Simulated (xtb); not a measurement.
C3H5O2 (SMILES CCO[C]=O), doublet, geometry from GFN2-xTB, atoms displaced at random by about 0.06 Å a coordinate; GFN2-xTB (xtb 6.7.1).

A correct input:

Here is a job for xtb.
```
$ xtb mol.xyz --gfn 2 --chrg 0 --uhf 1 --opt --json

# file mol.xyz
10

C     -1.82475716    -0.09872933     0.12686823
C     -0.51829345    -0.72698110     0.71691792
O      0.60691244     0.29761593     0.82389861
C      1.20743144     0.63449413    -0.16403484
O      1.08979685     0.47871964    -1.35612683
H     -1.59172675     0.26247210    -0.90530300
H     -2.09328795     0.62255214     0.64226764
H     -2.60830165    -0.93752163     0.07590734
H     -0.69254361    -1.19139531     1.58410816
H     -0.20789538    -1.75342199    -0.00149134
```

It converges to -17.02761 Eh.

Edit:
```diff
-$ xtb mol.xyz --gfn 2 --chrg 0 --uhf 1 --opt --json
+$ xtb mol.xyz --gfn 3 --chrg 0 --uhf 1 --opt --json
```

What happens when this is run?

--gfn 3 names no method. The program accepts it and gives the same energy as the correct input, -17.02761 Eh, so here the slip does no harm.

Edit:
```diff
-$ xtb mol.xyz --gfn 2 --chrg 0 --uhf 1 --opt --json
+$ xtb mol.xyz --gfn 2 --chrg 0 --uhf 1 --opt --optimise --json
```

What happens when this is run?

An option is misspelt. The program ignores the option; the run is otherwise unchanged.

Edit:
```diff
-$ xtb mol.xyz --gfn 2 --chrg 0 --uhf 1 --opt --json
+$ xtb mol.xyz --gfn 2 --chrg 0 --uhf 1 --opt --cycles 2 --json
```

What happens when this is run?

--cycles 2 stops the optimiser early. The run doesn't converge: `*** FAILED TO CONVERGE GEOMETRY OPTIMIZATION IN 2 ITERATIONS ***`.
